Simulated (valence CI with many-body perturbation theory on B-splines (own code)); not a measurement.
# E1 transitions of Fm LXVIII

Computed by relativistic CI+MBPT: five valence electrons over a frozen Dirac-Fock core [Ar] 3d10, radial functions for each j: 11 s, 11 p, 10 d, 8 f, 5 g, 2 h, with the one-electron correlation potential Σ1 (screened to all orders), the two-electron term Σ2, the three-electron term Σ3, Breit, model QED; selected single and double excitations, second order for the rest, scaled by the run's own slope (own B-spline code, finite nucleus).

No measured spectrum was set against this ion. As an estimate, large intervals hold to a few tenths of a per cent, small ones and those within an open d or f shell to about a per cent. Among the levels kept, up to 2100 cm⁻¹ of a level comes from second order outside the variational space, and about a tenth of that is noise between levels of different J, which matters for small intervals.

Lines 151 to 200 of 545 in falling wavelength, among levels below 1484.0 eV, chosen from the strongest by gf and those to the six lowest levels. Wavelengths and rates use the calculated energies. Electric multipoles are in the length gauge with retardation, E1 and E2 with the static RPA response of the core. Weak lines are less certain than strong ones. Lines between different terms over intervals too small for the method are left out, as are lines whose strength nearly cancels. Where a level lies close to another of its J and parity, the split of strength between their lines is uncertain. The highest levels of a list are the least certain.

Levels are named by their leading jj configuration (3d3/2^4 stands for four electrons in 3d with j = 3/2), which in mixed levels can hold well under half, so a name can repeat and another be missing. Letters in brackets count levels of one name in rising energy.

```tsv
λ vac (nm)	Upper	Lower	A (s⁻¹)	S (a.u.)
3.961	(4s^2 4p1/2 4d3/2 4f7/2) J=9/2 [b]	(4s^2 4p1/2 4p3/2 4f5/2) J=7/2 [b]	1.83e+11	5.61e-02
3.950	(4s 4p1/2^2 4p3/2 4f7/2) J=3/2	(4s^2 4p1/2 4d3/2^2) J=3/2	1.20e+11	1.46e-02
3.948	(4s^2 4p1/2 4d3/2 4f7/2) J=9/2 [b]	(4s^2 4p1/2 4p3/2 4f5/2) J=7/2 [a]	1.76e+11	5.35e-02
3.930	(4s^2 4p1/2 4p3/2 4f7/2) J=11/2	(4s^2 4p1/2 4p3/2 4d5/2) J=9/2	5.70e+11	2.05e-01
3.913	(4s^2 4p1/2 4p3/2 4f7/2) J=9/2 [b]	(4s^2 4p1/2 4p3/2 4d5/2) J=9/2	1.83e+11	5.42e-02
3.906	(4s 4p1/2^2 4p3/2 4f7/2) J=11/2	(4s 4p1/2^2 4p3/2 4d5/2) J=9/2	5.26e+11	1.86e-01
3.896	(4s^2 4p1/2 4p3/2 4f7/2) J=9/2 [a]	(4s^2 4p1/2 4p3/2 4d5/2) J=7/2 [a]	6.58e+11	1.92e-01
3.873	(4s^2 4p1/2 4p3/2 4f7/2) J=5/2 [b]	(4s^2 4p1/2 4p3/2 4d5/2) J=5/2 [a]	2.58e+11	4.44e-02
3.863	(4s 4p1/2^2 4p3/2 4f7/2) J=9/2 [b]	(4s 4p1/2^2 4p3/2 4d5/2) J=7/2 [a]	1.66e+11	4.72e-02
3.857	(4s^2 4p1/2 4p3/2 4f7/2) J=7/2 [b]	(4s^2 4p1/2 4p3/2 4d5/2) J=7/2 [a]	7.40e+10	1.68e-02
3.845	(4s 4p1/2^2 4p3/2 4f7/2) J=9/2 [a]	(4s 4p1/2^2 4p3/2 4d5/2) J=9/2	1.74e+11	4.88e-02
3.819	(4s^2 4p1/2 4p3/2 4f7/2) J=3/2	(4s^2 4p1/2 4p3/2 4d5/2) J=3/2 [a]	2.46e+11	2.71e-02
3.817	(4s^2 4p1/2 4p3/2 4f7/2) J=7/2 [c]	(4s^2 4p1/2 4p3/2 4d5/2) J=7/2 [a]	9.25e+10	2.03e-02
3.803	(4s^2 4p1/2 4p3/2 4f7/2) J=9/2 [b]	(4s^2 4p1/2 4p3/2 4d5/2) J=7/2 [a]	4.79e+10	1.30e-02
3.788	(4s 4p1/2^2 4p3/2 4f7/2) J=7/2 [b]	(4s 4p1/2^2 4p3/2 4d5/2) J=5/2 [a]	5.89e+10	1.26e-02
3.773	(4s^2 4p1/2 4d5/2 4f5/2) J=11/2	(4s^2 4p1/2 4p3/2 4f7/2) J=9/2 [b]	6.44e+10	2.05e-02
3.718	(4s 4p1/2^2 4p3/2 4f7/2) J=5/2 [b]	(4s 4p1/2^2 4p3/2 4d5/2) J=5/2 [a]	1.17e+11	1.78e-02
3.673	(4s^2 4p1/2 4p3/2 4d5/2) J=7/2 [a]	(4s^2 4p1/2 4p3/2^2) J=5/2	2.76e+09	5.41e-04
3.671	(4s^2 4p1/2 4p3/2 4d5/2) J=3/2 [a]	(4s^2 4p1/2 4p3/2^2) J=1/2	7.19e+09	7.01e-04
3.657	(4s^2 4p1/2 4d3/2^2) J=3/2	(4s 4p1/2^2 4p3/2^2) J=3/2	1.90e+11	1.84e-02
3.647	(4s 4p1/2^2 4d5/2^2) J=5/2	(4s 4p1/2^2 4p3/2 4d5/2) J=3/2 [b]	4.97e+11	7.13e-02
3.644	(4s 4p1/2^2 4d3/2 4d5/2) J=7/2 [b]	(4s 4p1/2^2 4p3/2 4d3/2) J=5/2 [b]	2.48e+11	4.73e-02
3.616	(4s 4p1/2^2 4p3/2 4d5/2) J=3/2 [a]	(4s 4p1/2^2 4p3/2^2) J=3/2	2.36e+11	2.20e-02
3.609	(4s 4p1/2^2 4d3/2 4d5/2) J=5/2 [b]	(4s 4p1/2^2 4p3/2 4d3/2) J=5/2 [b]	2.34e+11	3.25e-02
3.608	(4s^2 4p1/2 4d5/2 4f5/2) J=9/2	(4s^2 4p1/2 4p3/2 4f5/2) J=9/2	8.93e+10	2.07e-02
3.599	(4s^2 4p1/2 4d5/2 4f5/2) J=7/2 [a]	(4s^2 4p1/2 4p3/2 4f5/2) J=9/2	6.76e+10	1.24e-02
3.597	(4s 4p1/2^2 4d5/2^2) J=9/2	(4s 4p1/2^2 4p3/2 4d5/2) J=7/2 [b]	6.22e+11	1.43e-01
3.595	(4s 4p1/2^2 4d3/2 4d5/2) J=3/2 [b]	(4s 4p1/2^2 4p3/2 4d3/2) J=1/2 [b]	1.35e+11	1.23e-02
3.582	(4s 4p1/2^2 4d5/2^2) J=3/2	(4s 4p1/2^2 4p3/2 4d5/2) J=5/2 [b]	2.82e+11	2.56e-02
3.578	(4s^2 4p1/2 4d5/2^2) J=3/2	(4s^2 4p1/2 4p3/2 4d5/2) J=1/2	7.66e+11	6.93e-02
3.577	(4s^2 4p3/2^2 4d5/2) J=1/2	(4s^2 4p3/2^3) J=3/2	5.22e+11	2.36e-02
3.574	(4s 4p1/2^2 4d5/2^2) J=7/2	(4s 4p1/2^2 4p3/2 4d5/2) J=5/2 [b]	1.76e+12	3.17e-01
3.564	(4s^2 4p1/2 4d3/2 4d5/2) J=7/2	(4s^2 4p1/2 4p3/2 4d3/2) J=7/2	2.67e+11	4.77e-02
3.563	(4s 4p1/2^2 4d3/2 4d5/2) J=7/2 [a]	(4s 4p1/2^2 4p3/2 4d3/2) J=7/2	1.50e+11	2.68e-02
3.558	(4s^2 4p1/2 4d5/2^2) J=3/2	(4s^2 4p1/2 4p3/2 4d5/2) J=3/2 [b]	1.23e+11	1.09e-02
3.557	(4s^2 4p1/2 4p3/2 4d5/2) J=3/2 [a]	(4s^2 4p1/2 4p3/2^2) J=5/2	8.54e+10	7.59e-03
3.547	(4s^2 4p1/2 4d5/2^2) J=7/2	(4s^2 4p1/2 4p3/2 4d5/2) J=7/2 [b]	1.20e+11	2.11e-02
3.547	(4s^2 4p1/2 4d5/2^2) J=5/2	(4s^2 4p1/2 4p3/2 4d5/2) J=3/2 [b]	8.02e+11	1.06e-01
3.544	(4s 4p1/2^2 4d5/2^2) J=3/2	(4s 4p1/2^2 4p3/2 4d5/2) J=3/2 [b]	4.98e+11	4.37e-02
3.539	(4s^2 4p1/2 4p3/2 4f5/2) J=5/2 [b]	(4s^2 4p1/2 4p3/2 4d3/2) J=3/2 [b]	1.21e+11	1.59e-02
3.534	(4s^2 4p1/2 4p3/2 4f5/2) J=5/2 [a]	(4s^2 4p1/2 4p3/2 4d3/2) J=5/2 [b]	1.05e+11	1.37e-02
3.534	(4s^2 4p1/2 4d3/2 4f5/2) J=3/2 [a]	(4s^2 4p1/2 4d3/2^2) J=3/2	1.24e+11	1.08e-02
3.531	(4s 4p1/2^2 4d3/2 4d5/2) J=5/2 [b]	(4s 4p1/2^2 4p3/2 4d3/2) J=3/2 [b]	3.47e+11	4.52e-02
3.531	(4s^2 4p1/2 4d5/2^2) J=9/2	(4s^2 4p1/2 4p3/2 4d5/2) J=7/2 [b]	2.04e+12	4.42e-01
3.527	(4s^2 4p1/2 4p3/2 4d5/2) J=5/2 [a]	(4s^2 4p1/2 4p3/2^2) J=5/2	5.34e+11	6.95e-02
3.526	(4s 4p1/2^2 4d5/2^2) J=5/2	(4s 4p1/2^2 4p3/2 4d5/2) J=7/2 [b]	9.52e+10	1.24e-02
3.525	(4s^2 4p1/2 4d3/2 4d5/2) J=9/2	(4s^2 4p1/2 4p3/2 4d3/2) J=7/2	2.87e+11	6.20e-02
3.521	(4s 4p1/2^2 4d3/2 4d5/2) J=1/2	(4s 4p1/2^2 4p3/2 4d3/2) J=1/2 [b]	8.00e+11	3.45e-02
3.521	(4s^2 4p1/2 4d5/2^2) J=7/2	(4s^2 4p1/2 4p3/2 4d5/2) J=5/2 [b]	2.30e+12	3.96e-01
3.512	(4s^2 4p1/2 4d5/2 4f5/2) J=7/2 [b]	(4s^2 4p1/2 4p3/2 4f5/2) J=5/2 [c]	1.27e+12	2.17e-01
```

The calculation behind this took 5 min of wall time on one thread of Arm Neoverse V2. The host was shared, so the time is rough.
